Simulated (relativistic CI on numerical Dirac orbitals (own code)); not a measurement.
# Sensitivity of the levels of Bk72+ to α and to the nuclear radius

Calculated at this level of theory: Dirac-Coulomb-Breit CI, KLI orbitals optimised for each configuration, derivatives by finite differences, unscaled Slater integrals, QED left out (own radial code, finite nucleus).

Configurations in the expansion (outside the closed core [Ne]): 3s2 3p6 3d7, 3s2 3p5 3d8, 3s2 3p4 3d9, 3s 3p6 3d8, 3p6 3d9, 3s 3p5 3d9, 3s2 3p6 3d6 4s, 3s2 3p6 3d6 4p. Levels of other configurations are missing.

With x = (α/α₀)² − 1 an excitation energy changes as ω = ω₀ + qx; K = 2q/ω₀ is the relative enhancement. Terms are leading LS components, so labels can repeat. The field-shift factor is F = δν/δ⟨r²⟩ for the transition from the lowest level.

Lowest level 3s2 3p6 3d7 4F_9/2.

```tsv
Level	ω₀ (cm⁻¹)	q (cm⁻¹)	K	F (GHz/fm²)
3s2 3p6 3d7 2P_3/2	156533	25720	0.329	0.223
3s2 3p6 3d7 2D_5/2	250935	37810	0.301	5.99
3s2 3p6 3d7 4F_7/2	1973297	2.088e+06	2.12	202
3s2 3p6 3d7 4F_9/2	2036294	2.065e+06	2.03	202
3s2 3p6 3d7 4P_3/2	2095081	2.105e+06	2.01	204
3s2 3p6 3d7 4P_5/2	2123616	2.104e+06	1.98	204
3s2 3p6 3d7 2H_11/2	2127808	2.051e+06	1.93	204
3s2 3p6 3d7 2P_1/2	2129584	2.098e+06	1.97	201
3s2 3p6 3d7 2F_7/2	2229013	2.086e+06	1.87	205
3s2 3p6 3d7 2F_5/2	2271022	2.087e+06	1.84	206
3s2 3p6 3d7 2D_3/2	2496682	2.113e+06	1.69	212
3s2 3p6 3d7 4F_5/2	4021047	4.173e+06	2.08	404
3s2 3p6 3d7 4P_3/2	4077328	4.185e+06	2.05	403
3s2 3p6 3d7 2H_9/2	4111449	4.143e+06	2.02	406
3s2 3p6 3d7 4P_1/2	4139272	4.18e+06	2.02	401
3s2 3p6 3d7 2G_7/2	4141315	4.147e+06	2	403
3s2 3p6 3d7 2D_5/2	4444398	4.186e+06	1.88	411
3s2 3p5 3d8 4G°_11/2	5989963	2.431e+06	0.812	396
3s2 3p5 3d8 2D°_5/2	6131094	2.452e+06	0.8	389
3s2 3p5 3d8 2F°_7/2	6146009	2.452e+06	0.798	386
3s2 3p6 3d7 2D_3/2	6146011	6.264e+06	2.04	605
3s2 3p5 3d8 4F°_9/2	6209651	2.442e+06	0.786	398
3s2 3p5 3d8 2P°_1/2	6360656	2.473e+06	0.777	403
```

At this charge energies of transitions that change n are usually good to better than 1 %, and those within a shell (Δn = 0) to a few per cent.
